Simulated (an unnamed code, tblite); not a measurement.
Forces on W(NMe)2F2 (C₂H₆F₂N₂W) at its PBE0-D4/def2-SVP geometry. The state is a singlet with charge 0.

In the def2 sets W takes a core potential; there is no spin–orbit coupling. The xTB rows come from tblite.

GFN1-xTB (tblite), largest force 3.81 eV/Å:

```xyz
13
positions Å, forces eV/Å
W    -0.062   -1.496   -0.221   -0.156   -3.765   -0.554
N    -1.426   -0.425   -0.067   -1.487    0.904    0.129
C    -2.175    0.766    0.107   -0.690    0.661    0.094
H    -2.799    0.965   -0.782    0.126   -0.035    0.183
H    -2.850    0.675    0.976    0.137    0.028   -0.179
H    -1.526    1.645    0.271   -0.018   -0.183   -0.031
N     1.386   -0.539   -0.076    1.556    0.779    0.119
C     2.231    0.586    0.093    0.742    0.602    0.090
H     2.896    0.443    0.961   -0.133    0.038   -0.178
H     2.869    0.728   -0.797   -0.128   -0.024    0.182
H     1.657    1.516    0.252    0.002   -0.183   -0.029
F    -0.096   -2.196   -1.971    0.022    0.454    1.010
F    -0.105   -2.669    1.255    0.027    0.724   -0.837
```

GFN2-xTB (tblite), largest force 2.05 eV/Å:

```
W -0.074 -1.784 -0.261
N -1.592 1.287 0.183
C -0.467 0.204 0.028
H 0.101 -0.037 0.187
H 0.108 0.031 -0.183
H 0.040 -0.188 -0.030
N 1.692 1.152 0.172
C 0.482 0.166 0.025
H -0.105 0.038 -0.182
H -0.102 -0.027 0.187
H -0.056 -0.183 -0.029
F -0.013 -0.295 -0.274
F -0.014 -0.363 0.178
```

PBE-D4/def2-TZVP (unnamed code), largest force 0.80 eV/Å:

```
W -0.025 -0.597 -0.086
N -0.708 0.363 0.052
C -0.136 0.236 0.034
H 0.011 -0.005 0.017
H 0.013 0.002 -0.016
H -0.015 -0.020 -0.004
N 0.736 0.303 0.047
C 0.154 0.224 0.033
H -0.012 0.002 -0.015
H -0.011 -0.004 0.016
H 0.012 -0.021 -0.004
F -0.009 -0.193 -0.363
F -0.011 -0.291 0.291
```

Wall time with 13 atoms in the input: PBE-D4/def2-TZVP single point in the unnamed code, 4.4 s on 4 threads, on Arm Neoverse V1. Time covers all that its run computed. The hosts were shared, and the unnamed code was a development build.
